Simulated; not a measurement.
Species: the curium ion Cm4+. Configuration: [Hg] 5f6 6p5.75 7p0.25 (fractional occupations, a model configuration).

Calculated with a radial shooting solver on a logarithmic mesh with Libxc functionals: scalar-relativistic Kohn-Sham, r2SCAN, spin-polarised, spherical densities, finite nucleus; open shells are filled with parallel spins first (spin-orbit coupling, left out, can overturn this in heavy ions); meta-GGA in the generalised Kohn-Sham scheme; Fermi nuclear charge, rms radius 5.8153 fm.

Energy parts (Ry):
| part | energy |
|---|---|
| total | -62400.0693 |
| kinetic | 74676.5025 |
| electron-nucleus | -158831.0887 |
| Hartree | 22772.2407 |
| exchange-correlation | -1017.7238 |

Orbitals (lengths in bohr, moments of r in powers of bohr; <r^-3> diverges for s and p1/2; r(90%) holds 90 % of the orbital's charge):
| orbital | occ. | eigenvalue (Ry) | <r^2> | <1/r> | <r^-3> | r(90%) |
|---|---|---|---|---|---|---|
| 1s up | 1 | -9472.933 | 0.0002317 | 132.6 | - | 0.0238 |
| 1s down | 1 | -9472.932 | 0.0002317 | 132.6 | - | 0.0238 |
| 2s up | 1 | -1806.287 | 0.003440 | 31.31 | - | 0.0841 |
| 2s down | 1 | -1806.287 | 0.003440 | 31.31 | - | 0.0841 |
| 2p up | 3 | -1478.454 | 0.003149 | 25.51 | 57070 | 0.0830 |
| 2p down | 3 | -1478.453 | 0.003149 | 25.51 | 57070 | 0.0830 |
| 3s up | 1 | -466.0716 | 0.02202 | 11.51 | - | 0.204 |
| 3s down | 1 | -465.9887 | 0.02202 | 11.51 | - | 0.204 |
| 3p up | 3 | -375.6907 | 0.02403 | 9.888 | 14110 | 0.215 |
| 3p down | 3 | -375.6034 | 0.02403 | 9.889 | 14110 | 0.215 |
| 3d up | 5 | -301.9984 | 0.02011 | 9.115 | 1501 | 0.203 |
| 3d down | 5 | -301.9318 | 0.02011 | 9.116 | 1501 | 0.203 |
| 4s up | 1 | -124.8865 | 0.1006 | 5.030 | - | 0.427 |
| 4s down | 1 | -124.8473 | 0.1007 | 5.028 | - | 0.427 |
| 4p up | 3 | -95.30918 | 0.1186 | 4.383 | 3798 | 0.466 |
| 4p down | 3 | -95.28413 | 0.1187 | 4.381 | 3794 | 0.466 |
| 4d up | 5 | -67.13173 | 0.1289 | 3.955 | 372.0 | 0.494 |
| 4d down | 5 | -67.10000 | 0.1289 | 3.954 | 371.6 | 0.494 |
| 4f up | 7 | -37.98875 | 0.1251 | 3.612 | 84.46 | 0.505 |
| 4f down | 7 | -37.91986 | 0.1250 | 3.612 | 84.41 | 0.504 |
| 5s up | 1 | -31.04488 | 0.4239 | 2.285 | - | 0.868 |
| 5s down | 1 | -30.80887 | 0.4206 | 2.298 | - | 0.864 |
| 5p up | 3 | -21.77693 | 0.5400 | 1.964 | 926.6 | 0.985 |
| 5p down | 3 | -21.45070 | 0.5353 | 1.977 | 941.6 | 0.981 |
| 5d up | 5 | -12.33427 | 0.7323 | 1.650 | 76.26 | 1.17 |
| 5d down | 5 | -11.93701 | 0.7279 | 1.660 | 77.57 | 1.16 |
| 5f up | 6 | -3.64307 | 1.512 | 1.155 | 9.518 | 1.76 |
| 5f down | 0 | -3.24361 | 1.591 | 1.140 | 9.336 | 1.82 |
| 6s up | 1 | -7.28820 | 1.933 | 1.008 | - | 1.86 |
| 6s down | 1 | -6.96058 | 2.000 | 0.9872 | - | 1.90 |
| 6p up | 3 | -4.88651 | 2.792 | 0.8193 | 172.0 | 2.25 |
| 6p down | 2.75 | -4.65746 | 2.904 | 0.7982 | 159.9 | 2.30 |
| 6d up | 0 | -2.60697 | 5.235 | 0.5910 | 9.754 | 3.14 |
| 6d down | 0 | -2.43386 | 5.303 | 0.5855 | 9.467 | 3.16 |
| 7s up | 0 | -2.40465 | 9.184 | 0.4445 | - | 4.04 |
| 7s down | 0 | -2.21773 | 9.328 | 0.4513 | - | 4.10 |
| 7p up | 0.25 | -1.82798 | 13.63 | 0.3580 | 33.48 | 4.89 |

The highest occupied level is 7p up at -24.871 eV. The configuration is held as typed, so some empty levels lie below it. The electron density at the nucleus is 9.647e+06 e/bohr^3 (large components only). Summed over all electrons, <r^2> = 48.52 bohr^2, which gives a Langevin (diamagnetic) susceptibility term of -38.4 x 10^-6 cm^3/mol.

The calculation behind this took 0.42 s of wall time on one thread (processor not recorded).
